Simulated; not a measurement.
Spin states of [Hf(OH)4]+, started from a rough parent molecule geometry. Each multiplicity (2, 4) was relaxed separately from this start (or a copy with other small noise):

```xyz
9

Hf     0.0093    -0.2054    -0.0444
O      1.5356    -0.4610    -1.1228
H      2.1901     0.3014    -1.1481
O      0.4403     0.0112     1.7635
H      0.3209     0.9652     2.0537
O     -0.6307     1.4169    -0.5961
H     -1.0736     1.3790    -1.4263
O     -1.2786    -1.4939    -0.1504
H     -1.5133    -1.9134     0.6709
```

Charge 1. Energies are electronic, without zero-point terms. Only these multiplicities were tried. The multiplicity alone is fixed; the spatial state is the one that the search reached.

Q: Give the order of the spin states from r2SCAN/def2-TZVP with def2 ECPs (unrestricted).

A: Doublet < quartet. The doublet lies lowest; the quartet follows 99.3 kcal/mol above it.

| state | ΔE (kcal/mol) | <S²> | point group | bonding | Hessian |
|---|---|---|---|---|---|
| doublet | 0.0 | 0.76 | C2 | centre four-coordinate with largest angles of 119° and 117° (bonds: 4 Hf–O, 4 H–O) | minimum |
| quartet | 99.3 | 3.77 | D2 | centre four-coordinate with largest angles of 172° and 172° (bonds: 4 Hf–O, 4 H–O) | minimum |

- doublet: distances Hf1–O2 2.034 Å, Hf1–O4 1.887 Å, Hf1–O6 2.033 Å, Hf1–O8 1.887 Å; angles at Hf1 72, 111, 111, 117, 117, 119°.
- quartet: distances Hf1–O2 2.030 Å, Hf1–O4 2.030 Å, Hf1–O6 2.030 Å, Hf1–O8 2.030 Å; angles at Hf1 70, 70, 110, 110, 172, 172°.

Spin–orbit coupling is left out, which matters for heavy atoms.
